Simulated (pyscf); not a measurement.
Optimised with ωB97X-D3(BJ)/def2-SVP in PySCF. Singlets are restricted, triplets unrestricted.

Singlet (Å):
```xyz
10

O     -0.1154    -1.5554     0.8164
Si     0.5945    -0.2382     0.1667
O      2.1466    -0.5229    -0.2495
O     -0.2206     0.3642    -1.1119
O      0.6841     0.9968     1.3959
C     -0.2381     1.4244     2.1798
F     -1.3669     0.7224     1.8754
H     -0.9703    -1.4106     1.2385
H      2.7628    -0.8295     0.4232
H      0.2588     0.9149    -1.7393
```

Triplet (Å):
```xyz
10

O     -0.2078    -0.1223     1.2959
Si    -1.1833    -0.2462    -0.0121
O     -1.0449    -1.7305    -0.6880
O     -2.7436     0.0660     0.3631
O     -0.7248     0.9472    -1.1452
C      0.5616     1.1810    -1.3778
F      1.2077     2.1832    -0.7844
H      0.7421    -0.2110     1.1656
H     -1.6195    -1.9402    -1.4313
H     -2.9623     0.9434     0.6929
```

**Question.** For these two minima of HO–Si(OH)(OH)–O–C:–F (SMILES O[Si](O)(O)O[C]F), which spin state lies lower at ωB97X-D3(BJ)/def2-TZVP, and by how much (electronic energies)?

**Answer.** The singlet, by 53.0 kcal/mol. Zero-point energy shifts E(triplet) − E(singlet) by -0.4 kcal/mol. The 7 functionals that were run give +43.1 (r²SCAN) to +57.0 kcal/mol (ωB97M-D3(BJ)). Other isomers of HO–Si(OH)(OH)–O–C:–F [singlet] were not searched in full and may lie lower. 

E(triplet) − E(singlet) by level (kcal/mol):

```csv
level,gap
ωB97X-D3(BJ)/def2-TZVP,+53.0
PBE/def2-TZVP,+48.6
r²SCAN/def2-TZVP,+43.1
B3LYP-D3(BJ)/def2-TZVP,+50.1
PBE0-D3(BJ)/def2-TZVP,+46.1
M06-2X/def2-TZVP,+50.7
ωB97M-D3(BJ)/def2-TZVP,+57.0
HF/def2-TZVP,+30.3
```

The triplet is the lowest one reached from the SCF start used.
